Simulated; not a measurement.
All-electron atom: Ra8+ in [Hg] (the NIST ground configuration). Calculated with a radial shooting solver on a logarithmic mesh with Libxc functionals: scalar-relativistic Kohn-Sham, LB94 model potential, spin-polarised, spherical densities, finite nucleus; Fermi nuclear charge, rms radius 5.7211 fm.

Radial electron density D(r) = 4 pi r^2 rho(r):

| r (bohr) | D(r) (e/bohr) |
|---|---|
| 0.001005 | 17.68 |
| 0.00116 | 21.46 |
| 0.00134 | 25.93 |
| 0.001547 | 31.17 |
| 0.001787 | 37.25 |
| 0.002064 | 44.22 |
| 0.002384 | 52.08 |
| 0.002753 | 60.80 |
| 0.003154 | 69.70 |
| 0.003642 | 79.66 |
| 0.004207 | 89.82 |
| 0.004858 | 99.75 |
| 0.00561 | 108.9 |
| 0.006479 | 116.6 |
| 0.007483 | 122.2 |
| 0.008642 | 125.2 |
| 0.009901 | 125.4 |
| 0.01143 | 123.0 |
| 0.01321 | 118.7 |
| 0.01525 | 114.0 |
| 0.01761 | 111.0 |
| 0.02034 | 111.8 |
| 0.02349 | 118.0 |
| 0.02713 | 129.7 |
| 0.03108 | 144.1 |
| 0.0359 | 159.2 |
| 0.04146 | 169.1 |
| 0.04788 | 169.9 |
| 0.05529 | 161.1 |
| 0.06386 | 147.3 |
| 0.07375 | 136.5 |
| 0.08517 | 135.9 |
| 0.09758 | 145.4 |
| 0.1127 | 158.4 |
| 0.1301 | 162.0 |
| 0.1503 | 148.6 |
| 0.1736 | 123.5 |
| 0.2005 | 102.0 |
| 0.2315 | 96.76 |
| 0.2674 | 105.7 |
| 0.3063 | 113.5 |
| 0.3538 | 107.8 |
| 0.4086 | 86.99 |
| 0.4718 | 61.91 |
| 0.5449 | 44.00 |
| 0.6293 | 35.94 |
| 0.7268 | 32.79 |
| 0.8394 | 29.00 |
| 0.9616 | 23.30 |
| 1.111 | 16.37 |
| 1.283 | 10.32 |
| 1.481 | 5.922 |
| 1.711 | 3.056 |
| 1.976 | 1.358 |
| 2.282 | 0.4894 |
| 2.635 | 0.1340 |
| 3.019 | 0.02900 |
| 3.486 | 0.003906 |
| 4.026 | 0.0003328 |

D(r) has 4 maxima, at r = 0.00936, 0.0449, 0.125, 0.314 bohr, and minima at 0.0185, 0.0799, 0.224 bohr, inside which lie 1.85, 10.93, 30.16 electrons.

Cost: the run behind this took 3.4 s (wall time) on one thread (processor not recorded).
